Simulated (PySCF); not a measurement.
## Spectroscopy problems

Method: shieldings: GIAO PBE0/pcSseg-1, geometry from GFN2-xTB, in PySCF (a single conformation, equivalent nuclei averaged, no relativistic terms, no solvent model).

δ = σ(ref) − σ, references computed at the same level: TMS for 1H (σ = 31.72 ppm) and 13C (σ = 186.93 ppm). Splittings of carbon signals by F and P are missing where no couplings were computed. Where no couplings were computed, multiplicities follow the n + 1 count of equivalent neighbours, and m marks all less simple cases (inequivalent or close neighbours, rings, F or P nearby). Shifts are as computed. Against solution values, carbons near 30 ppm lie about +3 ppm off and those near 130 ppm about +5 ppm; carbons on Cl a further +6 ppm. Of 1211 compounds with measured shifts, 218 miss one by over three times the rms of a fit or turn the order of signals round; such compounds aren't used in these exercises. Carbons bonded to Cl come out too deshielded.

(1) C2H5ClSi. 1H NMR (600 MHz, computed): δ 3.31 (m, 1H), 2.84 (m, 1H), 2.75 (m, 1H), 1.26 (m, 1H), 0.86 (m, 1H). 13C{1H} NMR (computed): δ 32.1, 8.3. Give a structure.

(2) C11H7N. 1H NMR (400 MHz, computed): δ 8.55 (s, 1H), 8.25 (d, 1H), 8.23 (d, 1H), 8.22 (d, 1H), 8.03 (d, 1H), 8.03 (m, 1H), 7.99 (m, 1H). 13C{1H} NMR (computed): δ 141.9 (CH), 138.2 (C), 136.3 (C), 134.8 (CH), 134.8 (CH), 134.6 (CH), 134.5 (CH), 134.2 (CH), 133.3 (CH), 125.0 (C), 114.6 (C). What is it?

(3) C3H3F3O. 1H NMR (500 MHz, computed): δ 2.99 (m, 1H), 2.79 (m, 1H), 2.70 (m, 1H). 13C{1H} NMR (computed): δ 132.9 (C), 47.9 (CH), 41.4 (CH2). What is it?

(4) C5H4F3OP. 1H NMR (500 MHz, computed): δ 8.74 (m, 1H), 2.82 (s, 3H). 13C{1H} NMR (computed): δ 187.3 (CH), 168.2 (C), 136.9 (C), 134.2 (C), 16.7 (CH3). Identify the compound.

Answers

(1) `Cl[C@@H]1C[SiH2]1`. Rings plus π bonds: 1 (1 ring in the answer). 2 carbon signals for 2 carbons: no two carbons are equivalent. Carbon types of the structure: 1 × CH, 1 × CH2, leaving 2 H on heteroatoms. δC 32.1, 8.3: three-membered-ring carbon. δH 3.31, 1.26, 0.86: hydrogen on a three-membered-ring carbon. δH 2.84, 2.75: hydrogen on a silicon bonded to 2 C, in a 3-membered ring.

(2) 2-Cyanonaphthalene (c1c(C#N)cc2c(c1)cccc2). The formula gives 9 degrees of unsaturation (2 rings in the answer). 11 carbon signals for 11 carbons: no two carbons are equivalent. Carbon types of the structure: 4 × C, 7 × CH, which accounts for all hydrogens. δC 141.9, 134.8, 134.8, 134.6, 134.5, 134.2, 133.3: aromatic CH. δC 138.2, 136.3: ring-fusion aromatic carbon. δC 125.0: nitrile carbon; this is the usual window of a C≡N carbon, which has no attached hydrogen. δH 8.55, 8.25, 8.23, 8.22, 8.03, 8.03, 7.99: hydrogen on an aromatic CH; aromatic region.

This is the structure that produced the data.

(3) 1,1,1-trifluoro-2,3-epoxypropane (FC(F)(F)[C@@H]1CO1). The formula gives 1 degree of unsaturation (1 ring in the answer). 3 carbon signals for 3 carbons: no two carbons are equivalent. Carbon types of the structure: 1 × C, 1 × CH, 1 × CH2, which accounts for all hydrogens. δC 132.9: CF3 carbon; 3 electronegative neighbours deshield it. δC 47.9, 41.4: epoxide ring carbon; the inductive effect lowers its shielding. δH 2.99, 2.79, 2.70: hydrogen on an epoxide ring carbon; its carbon carries O, hence the downfield position.

The shifts were computed for this structure.

(4) `InChI=1S/C5H4F3OP/c1-3-4(5(6,7)8)10-2-9-3/h2H,1H3`. 5 carbon signals for 5 carbons: no two carbons are equivalent. Carbon types of the structure: 3 × C, 1 × CH, 1 × CH3, which accounts for all hydrogens. δC 187.3: aromatic CH next to the ring oxygen. δC 168.2: substituted aromatic carbon next to the ring oxygen. δC 134.2: CF3 carbon; 3 electronegative neighbours deshield it. δH 8.74: hydrogen on an aromatic CH next to the ring oxygen; the ring current deshields protons in the ring plane.

The shifts were computed for this structure.

Run times: 4 timed runs behind this (PBE0/pcSseg-1 NMR shielding; inputs of 9 to 19 atoms) took 11 to 93 s of wall time each, on one thread of Arm Neoverse V1 (where recorded). Some hosts were shared with other jobs, which can slow a run.
